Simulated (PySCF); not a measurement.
**Telling isomers of C7H10N2 apart by NMR**

Method: GFN2-xTB structure, shielding tensors at PBE0/pcSseg-1 (GIAO), in PySCF (one averaged value for each set of equivalent atoms, single conformer, no solvent, relativity neglected).

References, each an isolated molecule treated in the same way: ¹H (σref 31.72), ¹³C (σref 186.93) vs TMS. Where no couplings were computed, multiplicities follow the n + 1 count of equivalent neighbours, and m marks all less simple cases (inequivalent or close neighbours, rings, F or P nearby). Shifts are as computed. Against solution values, carbons near 30 ppm lie about +3 ppm off and those near 130 ppm about +5 ppm. Of 1211 compounds with measured shifts, 218 miss one by over three times the rms of a fit or turn the order of signals round; such compounds aren't used in these exercises. OH and NH positions are gas-phase values without hydrogen bonding to other molecules.

(1) Tabulate the signals of `C=CC(C=C)=N/N=C\C`, `CNNc1ccccc1`, `CN(C)c1cccnc1` and their relative energies.

(2) What is the quickest way to tell CNNc1ccccc1 from CN(C)c1cccnc1?

(3) What is the quickest way to tell C=CC(C=C)=N/N=C\C from CN(C)c1cccnc1?

(4) What is the quickest way to tell C=CC(C=C)=N/N=C\C from CNNc1ccccc1?

## Answers

(1) 
| SMILES | carbon types | δC | δH | E rel. (kcal/mol) |
| --- | --- | --- | --- | --- |
| C=CC(C=C)=N/N=C\C | 1×C 3×CH 2×CH2 1×CH3 | 134.1, 133.0, 129.1, 125.4, 125.2, 121.4, 16.9 | 6.77 (m, 1H), 6.54 (m, 1H), 6.43 (q, 1H), 6.36 (m, 1H), 5.74 (m, 1H), 5.74 (m, 1H), 5.62 (m, 1H), 1.74 (d, 3H) | 59.0 |
| CNNc1ccccc1 | 1×C 5×CH 1×CH3 | 153.1, 135.5, 121.9, 112.0, 40.9 | 7.46 (m, 2H), 6.86 (t, 1H), 6.56 (d, 2H), 5.12 (br s, 1H), 2.86 (s, 3H), 2.65 (br s, 1H) | 12.9 |
| CN(C)c1cccnc1 | 1×C 4×CH 2×CH3 | 147.0, 142.9, 137.6, 128.3, 120.0, 42.2 | 8.34 (d, 1H), 8.24 (s, 1H), 7.27 (m, 1H), 6.81 (d, 1H), 3.10 (s, 6H) | 0.0 |

Energies are electronic energies at PBE0/pcSseg-1 on these geometries, without zero-point or thermal terms, each for the one conformer computed, which needn't be the lowest.

(2) Count the carbon signals: 5 against 6. The first has an aromatic CH at 112.0 ppm, the second an aromatic CH next to a ring nitrogen at 142.9 ppm. Their most deshielded carbons lie at 153.1 and 147.0 ppm. In the proton spectra the most deshielded non-exchanging signals are 7.46 (m, 2H) and 8.34 (d, 1H).

(3) Count the carbon signals: 7 against 6. The first has a terminal =CH2 carbon at 125.4 ppm, the second a methyl carbon bonded to N (CH3) at 42.2 ppm. Their most deshielded carbons lie at 134.1 and 147.0 ppm. In the proton spectra the most deshielded non-exchanging signals are 6.77 (m, 1H) and 8.34 (d, 1H).

(4) Count the carbon signals: 7 against 5. The first has a terminal =CH2 carbon at 125.4 ppm, the second an aromatic carbon bearing nitrogen (C) at 153.1 ppm. Their most deshielded carbons lie at 134.1 and 153.1 ppm. In the proton spectra the most deshielded non-exchanging signals are 6.77 (m, 1H) and 7.46 (m, 2H).

Cost: 3 timed runs behind this (PBE0/pcSseg-1 NMR shielding; inputs of 19 atoms) took 36 to 95 s of wall time each, on one thread of Arm Neoverse N1 (where recorded). Some hosts were shared with other jobs, which can slow a run.
